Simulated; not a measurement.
Kinetic energies: the exact non-interacting value of the Kohn-Sham orbitals and orbital-free approximations, in hartree. Species: Ge3+ [Ar] 3d10 4s1; Hs2+ [Rn] 5f14 6d5 7s1; Bh [Rn] 5f14 6d5 7s2; C4+ [He]. All-electron calculation, non-relativistic Kohn-Sham, exchange-only B88, spin-polarised, spherical densities, point nucleus. Program: a radial shooting solver on a logarithmic mesh with Libxc functionals. Every spin shell is full or empty, so the densities are truly spherical. Functionals are evaluated on that one density, not self-consistently.

functional         Ge3+     Hs2+       Bh      C4+
exact           2073.50  37553.5  36734.5  32.3394
Thomas-Fermi     1945.3    35985    35196   29.435
von Weizsacker   1002.2    12012    11786   32.339
TF + vW          2947.5    47997    46982   61.774
TF + vW/9        2056.6    37320    36505   33.028
TF + vW/5        2145.7    38387    37553   35.902
LC94             2072.4    37570    36751   32.881
APBEK            2074.1    37575    36755   32.839
Perdew 92        2056.9    37322    36508   33.035
Thakkar          2062.6    37235    36424   32.955
Pearson          2048.3    37274    36460   31.414
LKT              2547.0    42896    41978   52.304
DePristo-Kress   2070.4    37480    36663   33.054
Ernzerhof        2064.5    37387    36571   34.241

Cost: 4 timed runs behind this took 0.09 to 0.45 s of wall time each, on one thread (processor not recorded).
